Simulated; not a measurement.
Reactions of CH₆OSn, SMILES `O[CH2][SnH3]`.

Isolated molecules relaxed with PBE0-D4/def2-TZVP; ΔE leaves out vibrations. CCSD(T)/CBS adds triple-zeta CCSD(T) − MP2 to the extrapolated MP2 energy (def2 sets, frozen cores). This one scheme is used for every species. Functionals use def2-TZVPP. Elements past krypton have def2 core potentials. For Br, In, Sn outer-core shells are correlated without core-valence functions, which leaves a few kJ/mol of doubt a bond. Scalar relativity is left out up to krypton. Each species was taken in one conformer, which may not be the lowest.

| reaction | CCSD(T)/CBS(def2) (eV) |
| --- | --- |
| `O[CH2][SnH3]` + `C[SiH](F)[SiH2]Cl` → `Cl[SiH2][SnH3]` + `C[SiH](F)CO` | -0.58 |
| `O[CH2][SnH3]` + `N=C(F)Cl` → `[F][SnH3]` + `N=C(Cl)CO` | -1.58 |
| `O[CH2][SnH3]` + HBr → `[Br][SnH3]` + CH₃OH | -1.46 |
| `O[CH2][SnH3]` + H₂S → `[SH][SnH3]` + CH₃OH | -0.98 |
| `O[CH2][SnH3]` + `C[SiH2]N` → `C[SiH2][NH][SnH3]` + CH₃OH | -0.45 |
| `O[CH2][SnH3]` + `[NH2][In]([NH2])[OH]` → `O[CH2][SnH2][OH]` + `[NH2][InH][NH2]` | 0.00 |
| `O[CH2][SnH3]` + ethylene → `C=[CH][SnH3]` + CH₃OH | -0.17 |
| `O[CH2][SnH3]` + CH₃SH → `C[S][SnH3]` + CH₃OH | ? |
| `O[CH2][SnH3]` + `OCN[SiH2]S` → `S[SiH2][SnH3]` + `OCNCO` | ? |
| `O[CH2][SnH3]` + `O[SiH2][SiH3]` → `OC[SiH2][SiH2]O` + `[SnH4]` | ? |

(1) Fill in the missing values. (An estimate is asked.)

Largest T1 diagnostic: 0.015, for `[NH2][In]([NH2])[OH]`.

Answers

(1) The program gave: `O[CH2][SnH3]` + CH₃SH → `C[S][SnH3]` + CH₃OH: -0.95 eV; `O[CH2][SnH3]` + `OCN[SiH2]S` → `S[SiH2][SnH3]` + `OCNCO`: +0.25 eV; `O[CH2][SnH3]` + `O[SiH2][SiH3]` → `OC[SiH2][SiH2]O` + `[SnH4]`: -0.12 eV.

Wall-clock times of runs on species here (2 to 13 atoms): PBE0-D4/def2-TZVPP single point (27 runs), 0.25 to 11 s each; PBE0-D4/def2-TZVP vibrational analysis (22 runs), 2.9 s to 7.2 min each. They ran on 2 to 4 threads of various AMD EPYC, Arm Neoverse and Intel Xeon processors (where recorded). Some hosts were shared, and the program was a development build.
